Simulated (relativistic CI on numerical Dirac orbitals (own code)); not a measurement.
# Energy levels of Cn XLIII

Method of calculation: Dirac-Coulomb-Breit CI, separate exchange-only KLI orbitals for each configuration, model QED, unscaled Slater integrals (own radial code, finite nucleus).

CI space (outside the closed core [Kr] 4d10 4f14): 5s²5p⁶5d², 5s²5p⁶5d5f, 5s²5p⁵5d³, 5s²5p⁶5d5g, 5s²5p⁶5d6s, 5s²5p⁵5d²5f, 5s5p⁶5d³, 5s²5p⁶5f6s, 5s²5p⁵5d²5g, 5s²5p⁶5d6p, 5s5p⁶5d²5f, 5s²5p⁶5f², 5s²5p⁵5f³, 5s²5p⁶6s², 5s²5p⁵5f6s², 5s²5p⁶5f6p, 5s²5p⁵5f²6p. Double excitations out of closed p, d and f shells are left out; levels of such configurations are missing from the list, as are those of other unlisted configurations, and high levels can miss mixing partners. These lack a partner that the ground configuration has and come out too high: 5s²5p⁵5d²5g, 5s5p⁶5d²5f.

The lowest level is 5s²5p⁶5d² ³F2, with 71 % of that term; Hund's rules for 5s²5p⁶5d² give ³F with J = 2, in agreement.

```
No.  Configuration  Term  J  E (cm⁻¹)    %  Next component (%)  Landé g
  1      5s²5p⁶5d²    ³F  2         0   71               25 ¹D    0.777
  2      5s²5p⁶5d²    ³P  0     62121   66               33 ¹S         
  3      5s²5p⁶5d²    ³F  3    322681  100                        1.079
  4      5s²5p⁶5d²    ³P  2    349426   50               27 ¹D    1.170
  5      5s²5p⁶5d²    ³P  1    359278   99                        1.497
  6      5s²5p⁶5d²    ¹G  4    360948   74               25 ³F    1.059
  7      5s²5p⁶5d²    ³F  4    667242   74               25 ¹G    1.182
  8      5s²5p⁶5d²    ¹D  2    689097   47               46 ³P    1.205
  9      5s²5p⁶5d²    ¹S  0    755700   66               33 ³P         
 10      5s²5p⁵5d³   ³D°  2   1349107   28              18 ⁵F°    1.096
 11      5s²5p⁵5d³   ⁵D°  1   1367488   26              23 ³P°    1.029
 12      5s²5p⁵5d³   ³P°  0   1372750   48              45 ⁵D°         
 13      5s²5p⁵5d³   ³F°  3   1384636   25              18 ³G°    1.067
 14      5s²5p⁵5d³   ⁵F°  3   1639398   37              23 ⁵D°    1.280
 15      5s²5p⁵5d³   ⁵S°  2   1657162   27              22 ³P°    1.524
 16      5s²5p⁵5d³   ⁵G°  4   1659729   30              22 ³F°    1.191
 17      5s²5p⁵5d³   ⁵D°  2   1676321   37              35 ³F°    1.094
 18      5s²5p⁵5d³   ⁵D°  1   1678892   41              34 ³D°    1.008
 19      5s²5p⁵5d³   ⁵D°  0   1686926   40              38 ³P°         
 20      5s²5p⁵5d³   ³G°  5   1686930   33              32 ³H°    1.145
 21      5s²5p⁵5d³   ³G°  3   1689648   44              23 ³F°    1.026
 22      5s²5p⁵5d³   ³F°  4   1689980   29              20 ³H°    1.087
 23      5s²5p⁵5d³   ³H°  6   1691694   43              26 ³I°    1.110
 24      5s²5p⁵5d³   ³G°  4   1713964   33              24 ³F°    1.098
 25      5s²5p⁵5d³   ³D°  2   1717559   32              24 ¹D°    1.205
 26      5s²5p⁵5d³   ³S°  1   1717765   32              27 ³P°    1.619
 27      5s²5p⁵5d³   ³G°  3   1723415   26              22 ³F°    1.144
 28      5s²5p⁵5d³   ¹H°  5   1744521   31              31 ³G°    1.072
 29      5s²5p⁵5d³   ³F°  4   1765569   39              20 ³G°    1.198
 30      5s²5p⁵5d³   ³P°  2   1776771   33              21 ³D°    1.233
```

Energies count from the lowest computed level; ° marks odd parity.

The mean weight of the leading LS term, summed over parents, in these 30 levels is 45 %, and that of the leading jj configuration (from the same eigenvectors) 98 %, so jj coupling describes them better and the LS labels are nominal.

At this charge energies of transitions that change n are usually good to better than 1 %, and those within a shell (Δn = 0) to a few per cent.

LS names give the leading component of a level, which can be under half, so a name can repeat, a term be missing and a line seem to break the LS rules.

Cost: the calculation behind this took 2.2 s of wall time on one thread of Arm Neoverse V1. The host was shared, so the time is rough.
